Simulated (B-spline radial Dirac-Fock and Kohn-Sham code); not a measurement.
# Form factor and incoherent scattering function of W⁵⁷⁺

System: tungsten as W⁵⁷⁺, configuration [Ne] 3s2 3p5.

Input file task.json (cfg lists n, l and occupation; rrms is the nuclear radius in fm):

```json
{"items": [{
  "Z": 74,
  "q": 57,
  "cfg": [[1, 0, 2], [2, 0, 2], [2, 1, 6], [3, 0, 2], [3, 1, 5]],
  "A": 184,
  "rrms": 5.3658,
  "do": ["scatter"],
  "s": [0.0, 0.04, 0.05, 0.06, 0.07, 0.09, 0.11, 0.13, 0.16, 0.19, 0.24, 0.29, 0.35, 0.43, 0.53, 0.64, 0.79, 0.96, 1.18, 1.44, 1.76, 2.15, 2.62],
  "pz": [0, 0.1, 0.2, 0.3, 0.4, 0.5, 0.6, 0.8, 1.0, 1.2, 1.4, 1.6, 1.8, 2.0, 2.5, 3.0, 4.0, 5.0, 7.0, 10.0, 15.0, 20.0, 30.0, 40.0, 60.0, 100.0],
  "hv_scatter": [2000, 5000, 8047.8, 10000, 17479.3, 20000, 50000, 200000]
}]}
```

Launch: `python xray_run.py task.json out`

Calculated with a radial B-spline solver, using Dirac-Fock orbitals of the configuration average with a finite nucleus. f₀ is the Fourier transform of the spherical electron density, S the Waller-Hartree incoherent function, and s = sin θ/λ.

```
s (Å⁻¹)      f₀      S
      0  17.000  0.000
   0.04  16.996  0.004
   0.05  16.994  0.007
   0.06  16.991  0.010
   0.07  16.988  0.013
   0.09  16.981  0.022
   0.11  16.971  0.033
   0.13  16.960  0.046
   0.16  16.939  0.070
   0.19  16.914  0.098
   0.24  16.864  0.156
   0.29  16.802  0.226
   0.35  16.712  0.327
   0.43  16.569  0.488
   0.53  16.352  0.729
   0.64  16.069  1.040
   0.79  15.615  1.527
   0.96  15.020  2.145
   1.18  14.158  3.008
   1.44  13.060  4.050
   1.76  11.690  5.276
   2.15  10.134  6.603
   2.62   8.573  7.924
```

f₀ starts at the number of electrons, 17. The sum of ⟨r²⟩ over the electrons is 0.3232 bohr².
